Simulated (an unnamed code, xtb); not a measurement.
# Relative energy of two isomers of C4H9BClN

Structure I is `CB(Cl)NC1CC1`, a singlet and structure II is `C=CCNB(C)Cl`, a singlet. Both are isolated molecules in the gas phase, relaxed with r2SCAN-D4/def2-SVP, each in the lowest conformer that the search found.

Task: Estimate E(II) − E(I) at the level CCSD(T)/def2-SVP + ΔMP2/def2-TZVPP.

Result: Calculated at CCSD(T)/def2-SVP + ΔMP2/def2-TZVPP: E(II) − E(I) = −0.240 eV, so structure II lies lower.

How the difference moves with the method:

```tsv
level	geometry	E(II) − E(I) (eV)	departure from the last row (eV)	job, with rough time for the two
r2SCAN-D4/def2-SVP	r2SCAN-D4/def2-SVP	−0.038	+0.202	optimisation, 82 s
HF/def2-SVP	r2SCAN-D4/def2-SVP	−0.227	+0.013	part of the CCSD(T) run
MP2/def2-SVP	r2SCAN-D4/def2-SVP	−0.055	+0.185	part of the CCSD(T) run
CCSD(T)/def2-SVP	r2SCAN-D4/def2-SVP	−0.183	+0.058	single point
CCSD(T)/def2-SVP + ΔMP2/def2-TZVPP	r2SCAN-D4/def2-SVP	−0.240		single point, 88 s
```

As drawn, II has 1 C=C in place of 2 C–C. Structure I has a 3-membered ring, II no ring.

The levels shown agree on the order. The largest departure from CCSD(T)/def2-SVP + ΔMP2/def2-TZVPP is that of r2SCAN-D4/def2-SVP, 0.202 eV. Levels run at GFN2-xTB geometries aren't shown. The last row adds to CCSD(T) the change of the MP2 difference between the two basis sets, here −0.058 eV.

With thermal terms from frequencies at re-optimised GFN2-xTB minima (ideal gas, soft modes damped towards free rotors, one conformer each, 298.15 K, 1 atm): on the last row, ΔE + ΔZPE = −0.279, ΔH = −0.262, ΔG = −0.303 eV.

The correlated steps freeze 11 core orbitals. Programs: unnamed code, xtb 6.7.1; the last row on 4 threads of Arm Neoverse V1 on a shared host.

Wall time of the runs with 16 atoms in the input: unnamed code (10 runs), 0.18 to 45 s each. They ran on 4 threads of Arm Neoverse V1. The machines were shared, so the times are rough. The unnamed code was a development build.
